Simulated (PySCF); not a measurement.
**Finite-field polarisability of K⁻ (potassium, charge -1)**

[Ar] 4s2, closed-shell 1S. All numbers are calculated (PySCF 2.14, no relativity, point nucleus, in dyall-av2z (17s13p2d, 66 functions)). Frozen: [Ar]. Energy changes in a uniform field (μhartree):

| axis | F (au) | HF | MP2 | CCSD | CCSD(T) |
| --- | --- | --- | --- | --- | --- |
| x | 0.00029 | -101.517 | -88.089 | -55.658 | -55.658 |
| x | 0.00058 | -404.393 | -351.933 | -224.360 | -224.360 |

Task: Derive α along x at CCSD(T) from the two fields.

Result: With ΔE = −αF²/2 − γF⁴/24, α = −(16 ΔE(F) − ΔE(2F))/(6F²) = 1320 bohr³.

Task: And the mean polarisability at each level?

Result: HF 2418, MP2 2096, CCSD 1320, CCSD(T) 1320 bohr³.

The polarisability of an anion needs two sets of diffuse s and p functions; this basis lacks them, so these values show the method and not the converged property.

A double-zeta set is small for polarisabilities.
